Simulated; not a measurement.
Values are calculated unless marked as measured or tabulated.
Excited configurations of Bh+: one electron is placed in a higher orbital outside [Rn] 5f14 6d4 7s1. The ground configuration is [Rn] 5f14 6d4 7s2. Code: a radial shooting solver on a logarithmic mesh with Libxc functionals. Model: scalar-relativistic Kohn-Sham, PBE, spin-polarised, spherical densities, finite nucleus; open shells are filled with parallel spins first (spin-orbit coupling, left out, can overturn this in heavy ions); Fermi nuclear charge, rms radius 5.97 fm (estimated from 0.836 A^(1/3) + 0.57 fm). Excitation = E - E(ground); binding = E(ion) - E, where the ion is the core of charge +2; n* = 2/sqrt(2 binding) in atomic units, and the quantum defect is n - n*.

outer orbital  excitation (eV)  binding (eV)     n*  eigenvalue (eV)
6f                      13.420         3.839  3.765           -2.619
7p                       5.920        11.340  2.191           -8.530
7d                      11.703         5.556  3.130           -4.073
7f                      14.571         2.689  4.499           -2.006

The Delta-SCF ionisation energy is 17.260 eV (NIST Atomic Spectra Database: 17.5 eV, semi-empirical). Self-interaction in the functional shifts the binding energies and quantum defects, so they are the method's values and not measured ones. Open shells are spherical and high-spin; term and fine-structure splittings are not resolved. Spin-orbit splitting is averaged out at the scalar-relativistic level.

Timing: 6 timed runs behind this needed 0.34 to 0.43 s of wall time each (median 0.35 s), on one thread (processor not recorded).
